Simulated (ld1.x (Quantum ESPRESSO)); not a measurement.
## cerium: TM pseudisation with LDA (PZ), fully relativistic reference atom.

ld1.x (Quantum ESPRESSO) 7.5 input, shortened:

```
&input
   title='Ce', zed=58., rel=2, dft='PZ', iswitch=3,
   config='[Xe] 4f1 5d0 6s0 6p0', rel_dist='average'
 /
 &inputp
   pseudotype=2, tm=.true., lloc=1,
   nlcc=.false.
 /
4
5S  1  0   2.00   0.00  2.55  2.55  0.0
5D  3  2   0.00   0.00  2.34  2.34  0.0
4F  4  3   1.00   0.00  1.50  1.50  0.0
5P  2  1   6.00   0.00  2.10  2.10  0.0
 &test
   configts(1)='4f1 5s2 5p6 5d0 6s0 6p0'
 /
```

Open shells are filled in proportion to 2j + 1 (rel_dist='average').

All-electron outer shells of the reference configuration (LDA (PZ), scalar-relativistic, ld1.x):

```json
{"shell": "4p", "level (eV)": "-234.26", "outermost node (bohr)": "0.33", "outermost maximum (bohr)": "0.62"}
{"shell": "4d", "level (eV)": "-134.05", "outermost node (bohr)": "0.31", "outermost maximum (bohr)": "0.66"}
{"shell": "5s", "level (eV)": "-63.90", "outermost node (bohr)": "0.75", "outermost maximum (bohr)": "1.37"}
{"shell": "5p", "level (eV)": "-46.09", "outermost node (bohr)": "0.81", "outermost maximum (bohr)": "1.53"}
{"shell": "4f", "level (eV)": "-28.98", "outermost node (bohr)": "–", "outermost maximum (bohr)": "0.71"}
{"shell": "5d", "level (eV)": "-23.80", "outermost node (bohr)": "0.92", "outermost maximum (bohr)": "2.02"}
{"shell": "6s", "level (eV)": "-20.69", "outermost node (bohr)": "1.76", "outermost maximum (bohr)": "3.13"}
{"shell": "6p", "level (eV)": "-15.96", "outermost node (bohr)": "2.02", "outermost maximum (bohr)": "3.63"}
```

Results:

```
Cutoffs needed      : 140 Ry and 160 Ry (the cutoffs (Ry, on a coarse ladder) from which the occupation-weighted sum of valence levels, in a spherical-Bessel basis at the reference potential, stays within 10 and 1 mRy of its value at 400 Ry)
Ghost test          : no extra level below or beside the all-electron valence levels (s, d3/2, d5/2, f5/2, f7/2, p1/2, p3/2 tested) (spherical-Bessel basis up to 400 Ry, 20 bohr box)
Configuration tests : 4 of 7 tests not solved or not reliable; not counted: 4f1 5s2 5p6 5d1 6s2 6p0 (solver errors, printed error +1.8 eV); 4f1 5s2 5p6 5d1 6s1 6p0 (solver errors, printed error +1.2 eV); 4f2 5s2 5p6 5d0 6s2 6p0 (solver errors, printed error +1.4 eV)
```

The potential misses its own reference levels by up to 2.0 eV, so it is not fit for use.

Generation and tests took about 3 s on one core of a shared server CPU.
